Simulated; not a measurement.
Reactions of CH₅BS (`CBS`).

Isolated molecules relaxed with PBE0-D4/def2-TZVP; ΔE leaves out vibrations. CBS: MP2 limit from def2 TZ/QZ plus the TZ coupled-cluster correction, frozen cores. This one scheme is used for every species. Triplets are unrestricted, without spin–orbit coupling. def2 core potentials past Kr. For Ge, Sn, Te outer-core shells are correlated without core-valence functions, which leaves a few kJ/mol of doubt a bond. Scalar relativity is left out up to krypton. One conformer a species, not always the lowest.

Order these by ΔE at CCSD(T)/CBS, lowest first. (Estimate.)
A. `CBS` + `BS` → `BSBS` + CH₄
B. `CBS` + `C[NH][SnH3]` → `CB(C)S` + `[NH2][SnH3]`
C. `CBS` + `O[SiH3]` → `[SiH3]OBS` + CH₄
D. `CBS` → `BCS`
E. `CBS` → `[CH2]` (triplet) + `BS`
F. `CBS` + `[OH][GeH]([SiH3])[SiH3]` → `CB([SiH3])S` + `[OH][GeH2][SiH3]`
G. `CBS` + H₂S → `SBS` + CH₄
H. `CBS` + `CCC[TeH]` → `CBCC` + `SC[TeH]`

C (-28.1 kcal/mol), B (-21.3 kcal/mol), G (-17.8 kcal/mol), A (-13.1 kcal/mol), F (+8.0 kcal/mol), H (+27.4 kcal/mol), D (+38.4 kcal/mol), E (+115.4 kcal/mol).

Largest T1 diagnostic: 0.015, for `BSBS`.

Wall-clock times of runs on species here (3 to 13 atoms): PBE0-D4/def2-TZVP relaxation (19 runs), 0.6 to 80 s each; PBE0-D4/def2-TZVP vibrational analysis (18 runs), 1.7 s to 3 min each. They ran on 2 to 4 threads of various AMD EPYC, Arm Neoverse and Intel Xeon processors (where recorded). Some hosts were shared, so the times are rough. The program was a development build.
